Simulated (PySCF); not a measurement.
Compound: Mo(C6H6)(CO)3, C₉H₆MoO₃ (singlet state).
Geometry (PBE0-D3(BJ)/def2-SVP, Å), atoms numbered from 1 in this order:
```xyz
19
C9H6MoO3 angstrom
Mo     0.013   -0.106   -0.672
C      1.233    0.813    1.094
C      0.061    1.576    0.941
C     -1.219    0.945    1.010
C     -1.307   -0.444    1.220
C     -0.118   -1.221    1.374
C      1.142   -0.597    1.306
H      2.210    1.292    1.028
H      0.126    2.649    0.756
H     -2.125    1.538    0.878
H     -2.282   -0.931    1.251
H     -0.188   -2.299    1.522
H      2.052   -1.191    1.403
C      1.610   -0.432   -1.781
O      2.563   -0.620   -2.400
C     -0.599    1.129   -2.082
O     -0.962    1.876   -2.880
C     -0.873   -1.559   -1.668
O     -1.401   -2.424   -2.215
```

The calculation used PBE0-D3(BJ)/def2-SVP geometry optimisation, gas phase, def2 core potentials past Kr in PySCF.

(1) Which atoms are bound to Mo1, and at what distances?

(2) List the angles at Mo1, the widest 15.

(3) Describe the arrangement about Mo1 in numbers.

(4) What are the other bond lengths?

(5) Give some angles away from the centre.

## Answers

(1) 9 atoms: C14 1.971 Å, C16 1.972 Å, C18 1.972 Å, C7 2.330 Å, C3 2.330 Å, C5 2.332 Å, C6 2.333 Å, C2 2.334 Å, C4 2.335 Å. The nearest atom not counted as bound is H13, at 3.10 Å (others tie with it).

(2) 
```
     angle  degrees  distance of the outer atoms (Å)
C6–Mo1–C16    155.3                             4.21
C4–Mo1–C14    155.1                             4.21
C2–Mo1–C18    155.1                             4.21
C5–Mo1–C14    153.0                             4.18
C3–Mo1–C18    152.9                             4.18
C7–Mo1–C16    152.8                             4.18
C5–Mo1–C16    119.7                             3.72
C3–Mo1–C14    119.5                             3.72
C7–Mo1–C18    119.4                             3.72
C6–Mo1–C14    117.4                             3.68
C4–Mo1–C18    117.3                             3.68
C2–Mo1–C16    117.2                             3.68
C4–Mo1–C16     94.0                             3.16
C2–Mo1–C14     93.9                             3.16
C6–Mo1–C18     93.8                             3.15
```

(3) Angles from 35.1° to 155.3°. Some of the bound atoms are bonded to each other. The Mo–C distances aren't all alike: 1.971 to 2.335 Å.

(4) C2–C3, C4–C5, C6–C7 1.407 Å; C2–C7, C3–C4, C5–C6 1.429 Å; C14–O15, C16–O17, C18–O19 1.152 Å. (A selection.)

(5) Mo1–C2–C3 72.3°, C3–C2–C7 119.9°, Mo1–C3–C2 72.6°, Mo1–C14–O15 178.2°.

Point group: near C3v, missed by 0.14 Å at most; the miss may be what the optimiser left on a soft mode (C3 holds within 0.08 Å). Charge 0, singlet. PBE0-D3(BJ)/def2-SVP frequencies: not computed here.

On one thread, Arm Neoverse V2 (aarch64) (shared host), this took 10 min of wall time and 1.3 GiB of memory at its peak. That covers the optimisation of the geometry.
